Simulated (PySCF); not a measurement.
Input for PySCF:
```python
from pyscf import gto, scf, dft, solvent

mol = gto.M(
    atom='''
C    -1.10401249    0.48482792   -1.12583163
C     0.04196490    0.15890465   -0.29869899
C     1.38918690    0.50131911   -0.72355802
Cl   -0.18340695   -0.61104169    1.14476132
H    -1.12171925    1.56187077   -1.32887410
H    -0.98401953    0.03865780   -2.11986129
H    -2.05480224    0.17712093   -0.69879588
H     2.02221324   -0.39144568   -0.76312597
H     1.88489099    1.12759176    0.02569292
H     1.40851908    1.00360305   -1.68744641
''',
    basis='6-31g',
    charge=1,
    verbose=4,
)

mf = dft.RKS(mol)
mf.xc = 'pbe0'
mf = mf.PCM()
mf.with_solvent.method = 'IEF-PCM'
mf.with_solvent.eps = 2.3741
mf.kernel()
```

Question: What does this run give for the HOMO energy, Mulliken (on the basis functions themselves) charges in atom order?

Answer: 
The HOMO energy comes out as -12.51 eV and the Mulliken (on the basis functions themselves) charges in atom order comes out as C1 -0.56, C2 -0.12, C3 -0.56, Cl4 0.46, H5 0.31, H6 0.31, H7 0.27, H8 0.31, H9 0.31, H10 0.27.
